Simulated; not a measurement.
Geometry (Å), basis cc-pVQZ:
```xyz
4

Ga    -0.03948    -0.00410     0.01790
H      1.06031    -0.38010     1.15747
H      0.12279     1.53990    -0.47126
H      0.04079    -1.03282    -1.24100
```

Output of a run of the program:

```
Functional definition: PBE
integrals: 0.20 GiB planned
930 factors; integrals over basis functions are off by at most 1.2e-3 eV
mean field: 0.56 GiB planned
mean field evaluation 1: about -52417.1077 eV, gradient 3.1e1 eV
mean field evaluation 2: about -52417.1075 eV, gradient 3.1e1 eV
mean field evaluation 4: about -52419.1438 eV, gradient 2.0e0 eV
mean field evaluation 8: about -52419.1775 eV, gradient 1.4e-2 eV
mean field evaluation 16: about -52419.1775 eV, gradient 3.4e-6 eV
mean field -52419.17750457 eV, -1926.3692422981 hartree, gradient 3.4e-6 eV, S^2 0.751678; 0 other end points of the search recorded, 0 dependent functions left out
14 core orbitals not correlated
reference -52381.00170434 eV, -1924.9663075162 hartree; 4, 3 occupied and 140, 141 virtual orbitals, 930 factors
Total energy: -52387.97303121 eV, -1925.2224990535 hartree
```

Write an input that produces this run.

Several could match; the one computed here: 
Input:
```yaml
crystal:
  periodic: [false, false, false]
  atoms:
    - {symbol: Ga, position_ang: [-0.03948009, -0.00409628, 0.01789663]}
    - {symbol: H, position_ang: [1.06030992, -0.38010390, 1.15746597]}
    - {symbol: H, position_ang: [0.12278560, 1.53990398, -0.47125681]}
    - {symbol: H, position_ang: [0.04078718, -1.03281531, -1.24100463]}
basis:
  gaussian:
    orbitals: cc-pVQZ
hamiltonian:
  xc: pbe
total_charge: -1
magnetization: {spin_polarized: true, initial_magnetization: 1}
correlation: {method: rpa, electrons: outside_noble_gas}
```
